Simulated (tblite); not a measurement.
C4H12FSi2 (doublet state).
Cartesian coordinates in Å at the GFN2-xTB level; atoms count from 1:
```
atom  x, y, z in Å
C1    -0.3491   -0.8294   -1.3952
C2    -0.7684   -0.0770   -0.2262
C3    -2.1054   -0.5386    0.3418
C4    -0.8236    1.4235   -0.4792
F5     0.4064    1.9207   -0.8479
Si6    0.6667   -0.4525    1.0670
Si7    2.7539    0.1119    0.2659
H8     0.2864   -0.3815   -2.1335
H9    -0.6344   -1.8553   -1.5165
H10   -2.9134   -0.3061   -0.3525
H11   -2.0935   -1.6130    0.5010
H12   -2.3177   -0.0525    1.2919
H13   -1.5139    1.6681   -1.2957
H14   -1.1183    1.9656    0.4256
H15    0.2721    0.2388    2.3144
H16    0.4574   -1.8776    1.3627
H17    3.7532   -0.7134    0.9570
H18    3.1063    1.5050    0.5385
H19    2.9255   -0.1276   -1.1675
```

Calculated harmonic vibrations of the isolated species, GFN2-xTB (tblite), most abundant isotopes, no scaling. Against measured fundamentals such values can be off by several per cent, at times by over 20. Modes of hydrogen on silicon can be 10 to 20 % off. One conformer, not necessarily the lowest. Open shells enter through the occupations alone, without spin polarisation, and single modes of such species can be off by tens of per cent.

Harmonic wavenumbers (cm⁻¹): 43.3, 61.2, 90.0, 117.7, 141.9, 196.8, 216.5, 250.9, 301.4, 328.5, 356.4, 384.2, 439.4, 461.5, 478.0, 487.3, 500.5, 560.8, 596.9, 678.6, 777.5, 802.4, 813.1, 827.2, 879.2, 910.9, 985.8, 989.8, 1037.0, 1084.9, 1191.3, 1222.8, 1272.1, 1330.1, 1404.9, 1418.2, 1459.2, 1497.3, 1503.1, 2099.9, 2193.9, 2209.5, 2254.3, 2262.3, 2918.5, 2941.6, 2993.7, 3022.1, 3047.9, 3138.6, 3179.7.

A = 2330, B = 1263, C = 1030 MHz; mass 135.046 u (most abundant isotopes); point group C1, symmetry number 1; spin multiplicity 2.

Question: What is the zero-point energy?

Answer: ½Σν̃ = 30180 cm⁻¹ = 361.04 kJ/mol.

Question: What is S at 273.15 K and 1 bar for an ideal gas of classical rigid rotors and harmonic oscillators?

Answer: Translation 168.22, rotation 120.46, vibration 139.23, spin (R ln 2) 5.76: S = 433.7 J/(mol K).

Question: And Cp and H(273.15 K) − H(0)?

Answer: Cp = 178.26 J/(mol K), of which vibrations give 145.00 (their classical limit is 51 R = 424.0); H(273.15 K) − H(0) = 29.41 kJ/mol without the zero-point energy, 20.33 from vibrations.

Question: How do the functions run with temperature in this model?

Answer: 
| T (K) | S (J/(mol K)) | Cp (J/(mol K)) | H − H(0) (kJ/mol) | G − H(0) (kJ/mol) | ln q(vib) |
| --- | --- | --- | --- | --- | --- |
| 100 | 304.9 | 89.0 | 5.93 | -24.55 | 2.14 |
| 200 | 383.7 | 143.5 | 17.62 | -59.12 | 5.39 |
| 300 | 450.9 | 190.0 | 34.36 | -100.92 | 8.67 |
| 500 | 565.6 | 260.3 | 79.86 | -202.95 | 14.99 |
| 800 | 703.7 | 326.7 | 168.76 | -394.18 | 23.55 |
| 1000 | 779.9 | 355.9 | 237.17 | -542.71 | 28.67 |

q(vib) and H(0) count from the zero-point level.

Question: What must be added to the electronic energy to get the Gibbs energy at 273.15 K and 1 bar?

Answer: ZPE + [H(273.15 K) − H(0)] − T·S = 361.04 + 29.41 − 118.46 = 271.99 kJ/mol.

Question: Blend soft modes into free rotors: weight 1/[1 + (100 cm⁻¹/ν̃)⁴] for the oscillator and the rest for a rotor with moment μB/(μ + B), μ = h/(8π²ν), B = 10⁻⁴⁴ kg m². What vibrational entropy results?

Answer: 128.16 J/(mol K) in place of 139.23, which changes −T·S at 273.15 K by +3.02 kJ/mol.

Question: Which modes carry the vibrational entropy at 273.15 K?

Answer: 43.3 cm⁻¹: 20.62; 61.2 cm⁻¹: 17.76; 90.0 cm⁻¹: 14.60; 117.7 cm⁻¹: 12.42; 141.9 cm⁻¹: 10.93; 196.8 cm⁻¹: 8.38 J/(mol K); the other 45 give 54.52 together.

Hindered rotation and anharmonicity are outside this model. Other conformers, if any are populated, would add a mixing term that is left out. The structure is chiral; the term R ln 2 for an equal mix with its mirror image is left out.

On an Arm Neoverse V1 with one thread, no GPU, shared host, this took 0.79 s. The figure is for the frequency step alone.
